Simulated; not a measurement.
Effect of the nuclear size on neutral dubnium, [Rn] 5f14 6d3 7s2. All-electron calculation, Dirac Kohn-Sham, PBE, spin-unpolarised, spherical densities, finite nucleus; open shells fill j = l - 1/2 first; Fermi nuclear charge, rms radius 5.96 fm. Program: a radial shooting solver on a logarithmic mesh with Libxc functionals. The rms radius is varied about that value; shifts are against it.

rms radius (fm)	total energy shift (eV)	density at nucleus (e/bohr^3)	1s1/2 shift (meV)	2s1/2 shift (meV)	6s1/2 shift (meV)	6p1/2 shift (meV)	7s1/2 shift (meV)	6d3/2 shift (meV)	7p1/2 (empty) shift (meV)
5.1196	-350	2.115e+07	-129000	-25200	-98.9	-5.74	-7.35	4.60	1.28
5.6321	-138	1.963e+07	-50800	-9930	-38.9	-2.27	-2.89	1.82	0.502
5.9599	0	1.878e+07	0.000	0.000	0.000	0.000	0.000	0.000	0.000
6.4784	221	1.759e+07	81600	15900	62.5	3.68	4.64	-2.92	-0.805
7.3188	589	1.598e+07	217000	42400	166	9.86	12.3	-7.75	-2.14

Slopes of the eigenvalues against <r^2> in GHz/fm^2, as finite differences over the two radii next to the reference (eigenvalue slopes, not the field-shift constants of lines): 1s1/2 3120000, 2s1/2 611000, 6s1/2 2390, 6p1/2 141, 7s1/2 178, 6d3/2 -112, 7p1/2 (empty) -30.9.

Timing: 5 timed runs behind this needed 0.18 to 0.28 s of wall time each (median 0.19 s), on one thread (processor not recorded).
